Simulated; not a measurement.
Consider the redistribution: `COB(C)O[SiH3]` + `COB(O)S` → `COB(C)S` + `COB(O)O[SiH3]`.

Gas-phase electronic energies from the program, PBE0-D4/def2-TZVP geometries. CCSD(T)/CBS is the MP2 limit (def2-TZVPP, def2-QZVPP) plus CCSD(T) − MP2 in def2-TZVPP, frozen cores. This one scheme is used for every species. Functionals use def2-TZVPP. One conformer a species, not always the lowest.

| species | ωB97X-V energy (Eh) |
| --- | --- |
| `COB(C)O[SiH3]` | -546.54999 |
| `COB(O)S` | -614.70730 |
| `COB(C)S` | -578.74341 |
| `COB(O)O[SiH3]` | -582.51103 |

Problem. Work out ΔE.

Solution. ΔE = (-578.74341) + (-582.51103) − (-546.54999) − (-614.70730) = 0.00285 Eh = +1.8 kcal/mol. CCSD(T)/CBS gives +1.3 kcal/mol.

Largest T1 diagnostic among the species: 0.012.

Wall-clock time of a run on species here: PBE0-D4/def2-TZVP vibrational analysis, 1.9 min. It ran on 4 threads of AMD EPYC 9B14. Shared host; development build.
